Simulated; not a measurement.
Zn+, 29 electrons, occupied as [Ar] 3d10 4s1. Method: scalar-relativistic Kohn-Sham, LDA (Slater exchange, Perdew-Wang correlation), spin-polarised, spherical densities, finite nucleus; open shells are filled with parallel spins first; Fermi nuclear charge, rms radius 3.9283 fm; computed with a radial shooting solver on a logarithmic mesh with Libxc functionals.

Normalised radial functions P(r) = r R(r), r in bohr:

r,3s up,4s down
0.005827,0.1981,0.0532
0.006676,0.2202,0.0592
0.007649,0.2436,0.0655
0.008763,0.2683,0.0721
0.01012,0.2952,0.0793
0.01159,0.3209,0.0862
0.01328,0.3460,0.0930
0.01534,0.3708,0.0996
0.01758,0.3911,0.1050
0.02014,0.4067,0.1092
0.02307,0.4155,0.1115
0.02664,0.4149,0.1113
0.03052,0.4021,0.1078
0.03497,0.3746,0.1003
0.04039,0.3266,0.0873
0.04627,0.2608,0.0695
0.05301,0.1738,0.0459
0.06074,0.0655,0.0167
0.07014,-0.0699,-0.0199
0.08036,-0.2123,-0.0582
0.09207,-0.3602,-0.0979
0.1063,-0.5095,-0.1377
0.1218,-0.6274,-0.1687
0.1396,-0.7048,-0.1882
0.1599,-0.7235,-0.1912
0.1847,-0.6622,-0.1717
0.2116,-0.5181,-0.1293
0.2424,-0.2912,-0.0644
0.2799,0.0239,0.0239
0.3207,0.3636,0.1164
0.3674,0.7053,0.2050
0.421,1.0060,0.2751
0.4862,1.2359,0.3135
0.557,1.3415,0.3050
0.6381,1.3316,0.2486
0.737,1.2105,0.1398
0.8443,1.0227,0.0007
0.9673,0.8012,-0.1588
1.108,0.5810,-0.3221
1.28,0.3785,-0.4800
1.466,0.2307,-0.5992
1.68,0.1278,-0.6779
1.94,0.0609,-0.7103
2.223,0.0267,-0.6925
2.547,0.0103,-0.6332
2.918,0.0034,-0.5427
3.37,0.0009,-0.4280
3.86,0.0002,-0.3168
4.423,0.0000,-0.2160
5.108,0.0000,-0.1302
5.852,0.0000,-0.0725
6.705,0.0000,-0.0359
7.681,0.0000,-0.0156
8.871,0.0000,-0.0055
10.16,0.0000,-0.0017

3s up: eigenvalue -138.33 eV, 2 radial nodes at r = 0.0653, 0.277 bohr, <r> = 0.683 bohr, 90 % of the charge inside 1.03 bohr. 4s down (empty): eigenvalue -13.701 eV, 3 radial nodes at r = 0.0650, 0.270, 0.845 bohr, <r> = 2.39 bohr, 90 % of the charge inside 3.61 bohr.

Time and hardware: the run behind this took 4.5 s (wall time) on one thread (processor not recorded).
